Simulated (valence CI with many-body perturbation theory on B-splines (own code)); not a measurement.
## At¹³⁺: what the settings do

Computed by configuration interaction combined with many-body perturbation theory (CI+MBPT): four valence electrons over a frozen Dirac-Fock core [Xe] 4f14, radial functions for each j: 6 s, 6 p, 5 d, 5 f, 1 g, with the one-electron correlation potential Σ1, the two-electron term Σ2, the three-electron term Σ3, Breit, model QED; selected CI, second order for the rest, scaled by the run's own slope (own B-spline code, finite nucleus).

No measured spectrum was set against this ion. As an estimate, terms of the open shell hold to 2 to 4 % of their energy, and close levels can change places. Only levels of the ground parity were solved; by the run's estimate the other parity begins above the list, which can be wrong where configurations are misplaced.

The reference run has the lowest level (5d3/2^4) J=0 and an ionisation energy of 264.620 eV. Its largest variational space holds 9991 state functions.

Levels are named by their leading jj configuration (3d3/2^4 stands for four electrons in 3d with j = 3/2), which in mixed levels can hold well under half, so a name can repeat and another be missing. Letters in brackets count levels of one name in rising energy.

Changed runs:
A. cutoff of virtual states (hartree) 14450 → 480; hole-hole ladder in Σ2 on → off
B. correlating orbitals by l 3 3 3 3 1 → 3 2 4 0 1
C. QED terms on → off
D. start configuration 5d4 → 5s4 (bad on purpose)

Excitation energies of the reference run in cm⁻¹, and shifts in cm⁻¹:

```tsv
Level	Reference	A	B	C
(5d3/2^3 5d5/2) J=1	28270	-916	-180	-107
(5d3/2^3 5d5/2) J=2	43048	-973	-186	-136
(5d3/2^3 5d5/2) J=4	46749	-1099	-83	-109
(5d3/2^3 5d5/2) J=3	49417	-909	-134	-132
(5d3/2^2 5d5/2^2) J=0	71311	-317	-109	-207
(5d3/2^2 5d5/2^2) J=4 [a]	74677	-1767	-229	-215
(5d3/2^2 5d5/2^2) J=2 [a]	76866	-413	-56	-186
(5d3/2^2 5d5/2^2) J=3 [a]	77737	-1268	-173	-203
(5d3/2^2 5d5/2^2) J=5	84346	-2146	-205	-211
(5d3/2^2 5d5/2^2) J=1	87363	-149	-76	-219
(5d3/2^2 5d5/2^2) J=6	89348	-2543	-202	-214
(5d3/2^2 5d5/2^2) J=4 [b]	94941	-1177	-95	-217
Ionisation energy (eV)	264.620	-0.281	-0.050	-0.033
```

Run D: It gave no result: a shell was given more electrons than it holds. The program said: "a valence shell holds more than 4l+2 electrons".

Run times: 4 of the runs behind this took 57 to 69 s of wall time each, on one thread of Arm Neoverse V1. The hosts were shared, so the times are rough.
